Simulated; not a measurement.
Relaxing a trial structure of CH6AlFMgSi

The starting geometry of this gas-phase singlet was optimised with GFN2-xTB.

```xyz
11

C     0.9867    0.1517   -1.3043
Al    0.3129   -0.9024    0.3326
F    -1.2982   -1.2635   -0.2707
Mg   -2.2071    0.4640   -0.0219
Si   -0.1555    1.6140   -1.0709
H     0.9406   -2.1898    0.8833
H     2.0501    0.3970   -1.3715
H     0.7259   -0.4482   -2.1883
H     0.7833    2.6993   -0.6003
H    -0.1356    0.1993    1.4848
H    -3.6478    0.5407    0.6340
```

Q: Where would you expect an optimisation with PBE0-D3(BJ)/pcseg-1 to take it?

A: A new bond forms, giving a structure with F3 bridging Al2 and Mg4, H10 bridging Si5 and Al2, given below by its coordinates. Distances that change by over a tenth: Al2–Mg4 (2.89 → 3.27 Å), Al2–Si5 (2.92 → 2.56 Å), Al2–H10 (1.66 → 1.91 Å). Contacts that close: Si5–H10 (2.92 → 1.62 Å).

The energy falls by 1.07 eV over 16 steps:

```json
{"step": "1", "E − E(last) (eV)": "1.068"}
{"step": "3", "E − E(last) (eV)": "0.626"}
{"step": "4", "E − E(last) (eV)": "0.536"}
{"step": "6", "E − E(last) (eV)": "0.226"}
{"step": "8", "E − E(last) (eV)": "0.057"}
{"step": "9", "E − E(last) (eV)": "0.028"}
{"step": "11", "E − E(last) (eV)": "0.007"}
{"step": "13", "E − E(last) (eV)": "0.001"}
{"step": "14", "E − E(last) (eV)": "0.000"}
{"step": "16", "E − E(last) (eV)": "0.000"}
```

Final geometry (Å):

```xyz
11

C     0.8285    0.0275   -1.4249
Al    0.4826   -1.0688    0.1439
F    -1.2893   -1.2122    0.2671
Mg   -2.4071    0.4579   -0.0618
Si    0.0321    1.4053   -0.3534
H     1.2808   -2.0301    1.0984
H     1.8976    0.1689   -1.6347
H     0.2965   -0.1708   -2.3612
H     0.9182    2.5954   -0.1566
H     0.4321    0.6284    1.0140
H    -4.1167    0.4607   -0.0241
```

Frequencies at the end are all real (lowest 111 cm⁻¹). Run with an electronic-structure code, 42 s on 2 threads of Arm Neoverse V2 (shared host).
